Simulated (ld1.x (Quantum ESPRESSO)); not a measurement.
The numbers below are computed, except where a source is named.
Hardness and transferability of assorted potentials

Generated with ld1.x 7.5 (TM, RRKJ, ultrasoft, PAW), atompaw 4.2 or ONCVPSP 4.0.1. The cutoff is in Ry: for ld1.x and atompaw files where the sum of valence levels is converged to 10 mRy in a Bessel basis, for ONCV files where the hardest occupied wave has 1 mHa per electron of residual kinetic energy. The error is the largest all-electron minus pseudo excitation energy over each file’s own four to seven test configurations (ionisations up to +4, promotions, holes and added fractions of an electron), all of which were solved. The labels leave out finer settings (local radius, basis sizes, second energies), which also bear on the numbers. Spin-polarised tests are not counted. The rows are a selection from randomly drawn settings: files with unsolved tests, undetermined cutoffs or missed reference levels are left out.

A true bound ghost makes a file unfit for plane-wave use even where its test errors are small: the radial tests pick states by their node count and pass the ghost by.

| element | potential | cutoff (Ry) | largest error (meV) | bound ghosts |
| --- | --- | --- | --- | --- |
| Cl | TM, LDA (PZ), non-relativistic, rc 1.20/1.55 (sp), local smoothed, core correction no, reference 3s2 3p4.5 | 50 | +126 | none |
| Cd | PAW, LDA (PZ), non-relativistic, rc 2.70/2.50/1.00 (spd), local smoothed, core correction yes, reference 4d10 5s2 5p0 | 110 | -135 | none |
| Cs | TM, PBE, fully relativistic, rc 3.35/3.95/3.90 (spd), local smoothed, core correction no, reference 5d0 6s1 6p0 | 6 | +207 | s |
| Pb | ultrasoft, PBEsol, scalar-relativistic, rc 1.90/2.70/2.25 (spd), local smoothed, core correction yes, reference 5d10 6s1.75 6p2.25 | 21 | -163 | none |
| Pa | TM semilocal, PBE, scalar-relativistic, rc 3.35/4.20/2.55/1.10 (spdf), local d, core correction no, reference 5f2 6d1 7s0 7p0 | 140 | +525 | none |

Question: Fill in the row for Pa: TM semilocal, LDA (PZ), scalar-relativistic, rc 3.25/4.10/3.25/1.20 (spdf), local s, core correction no, reference 5f2 6d1 7s2 7p0.

Answer: cutoff 110 Ry, largest error +523 meV, bound ghosts: none.

Question: Fill in the row for V: PAW, PBE, non-relativistic, rc 3.00/4.15/2.10 (spd), local smoothed, core correction yes, reference 3d3 4s2 4p0.

Answer: cutoff 21 Ry, largest error -641 meV, bound ghosts: none.

Cost: 7 timed runs behind this needed 0.66 to 3 s of wall time each (median 1.6 s), on one thread (processor not recorded).
